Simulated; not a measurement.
Results of a calculation; reference values are marked as such.
The copper ion Cu4+, 25 electrons, occupied as [Ar] 3d7. Code: a radial shooting solver on a logarithmic mesh with Libxc functionals. Model: non-relativistic Kohn-Sham, PBE, spin-polarised, spherical densities, point nucleus; open shells are filled with parallel spins first.

Radial electron density D(r) = 4 pi r^2 rho(r):

```
   r/bohr * D(r) (the largest magnitude, 40, reaches the edge; | marks zero)
 0.004309 |   *
 0.005566 |     *
  0.00719 |         *
 0.009362 |              *
  0.01209 |                    *
  0.01575 |                            *
  0.02034 |                                    *
  0.02649 |                                           *
  0.03421 |                                               *
  0.04455 |                                              *
  0.05755 |                                         *
  0.07434 |                                      *
   0.0968 |                                        *
    0.125 |                                                *
   0.1628 |                                                      *
   0.2103 |                                                 *
   0.2739 |                                 *
   0.3538 |                       *
   0.4606 |                          *
    0.595 |                             *
   0.7686 |                        *
    1.001 |             *
    1.293 |    *
    1.684 |*
    2.175 *
    2.832 *
    3.658 *
```

D(r) has 3 maxima, at r = 0.0374, 0.167, 0.595 bohr, and minima at 0.0793, 0.380 bohr, inside which lie 2.10, 10.85 electrons.

Run time: the run behind this needed 0.18 s on one thread (processor not recorded).
